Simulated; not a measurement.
Reactions of C₂H₉GaSi (`CC[SiH2][GaH2]`).

Isolated molecules relaxed with PBE0-D4/def2-TZVP; ΔE leaves out vibrations. CBS: MP2 limit from def2 TZ/QZ plus the TZ coupled-cluster correction, frozen cores. This one scheme is used for every species. For Ga outer-core shells are correlated without core-valence functions, which leaves a few kJ/mol of doubt a bond. Scalar relativity is left out up to krypton. One conformer a species, not always the lowest. Close contacts that the SMILES don't draw, and that count in the energies: Ga···Cl 2.76 Å in `ClC[SiH2][GaH2]`.

(1) Order these by ΔE at CCSD(T)/CBS, lowest first. (An estimate is asked.)
A. `CC[SiH2][GaH2]` + NH₃ → `N[SiH2][GaH2]` + `CC`
B. `CC[SiH2][GaH2]` + HCl → `ClC[SiH2][GaH2]` + CH₄
C. `CC[SiH2][GaH2]` + `CBO` → `CBOCC` + `[SiH3][GaH2]`
D. `CC[SiH2][GaH2]` → `[GaH3]` + `CC[SiH]`
E. `CC[SiH2][GaH2]` + `C[SiH](N)N` → `C[SiH](N)[GaH2]` + `CC[SiH2]N`
F. `CC[SiH2][GaH2]` + `CCSCF` → `CC[SiH2]CC` + `FC[S][GaH2]`
G. `CC[SiH2][GaH2]` + `F[SiH2][AlH2]` → `[AlH2][SiH2][SiH2][GaH2]` + `CCF`
H. `CC[SiH2][GaH2]` + H₂ → `[SiH3][GaH2]` + `CC`

Largest T1 diagnostic: 0.014, for `[AlH2][SiH2][SiH2][GaH2]`.

## Answers

(1) F (-116.4 kJ/mol), A (-45.6 kJ/mol), H (-30.7 kJ/mol), B (+4.0 kJ/mol), E (+27.6 kJ/mol), C (+65.9 kJ/mol), G (+155.8 kJ/mol), D (+253.1 kJ/mol).

Wall-clock times of runs on species here (2 to 17 atoms): PBE0-D4/def2-TZVP relaxation (22 runs), 0.15 s to 3.2 min each; PBE0-D4/def2-TZVP vibrational analysis (21 runs), 0.15 s to 5 min each. They ran on 2 to 4 threads of various AMD EPYC, Arm Neoverse and Intel Xeon processors (where recorded). Some hosts were shared, and the program was a development build.
